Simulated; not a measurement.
Task: The mean radii <r> (bohr) of the occupied orbitals of an atom or ion are listed with their occupations. All-electron calculation, Dirac Kohn-Sham, AM05, spin-unpolarised, spherical densities, point nucleus. Program: a radial shooting solver on a logarithmic mesh with Libxc functionals.

orbital  occ.      <r>
1s1/2       2  0.01027
2s1/2       2  0.04222
2p1/2       2  0.03316
2p3/2       4  0.04606
3s1/2       2   0.1117
3p1/2       2   0.1038
3p3/2       4   0.1268
3d3/2       4   0.1082
3d5/2       6   0.1145
4s1/2       2   0.2400
4p1/2       2   0.2363
4p3/2       4   0.2788
4d3/2       4   0.2705
4d5/2       6   0.2819
4f5/2       6   0.2616
4f7/2       8   0.2670
5s1/2       2   0.4776
5p1/2       2   0.4879
5p3/2       4   0.5733
5d3/2       4   0.6110
5d5/2       6   0.6375
6s1/2       2   0.9968
6p1/2       2    1.076
5f5/2       6   0.7671
5f7/2       8   0.7865
6p3/2       4    1.314
6d3/2       2    1.734
7s1/2       2    2.399
6d5/2       3    1.846
7d3/2     0.8    7.114
7d5/2     1.2    7.414

Name the element and its charge. Open shells, if any, are shared by 2j + 1.

Result: Z = 109, meitnerium, charge 0: Mt in [Rn] 5f14 6d5 7s2 7d2. The 1s radius gives Z: for a bare nucleus <r> = (2 gamma + 1)/(2Z) with gamma = sqrt(1 - (Z/c)^2), 0.01015 bohr for Z = 109, and screening makes it slightly larger (0.01027 here). The occupations add up to 109, and the charge is Z minus that.

Time and hardware: the calculation behind this took 0.28 s of wall time on one thread of Intel Xeon Platinum 8375C. The host was shared, so the time is rough.
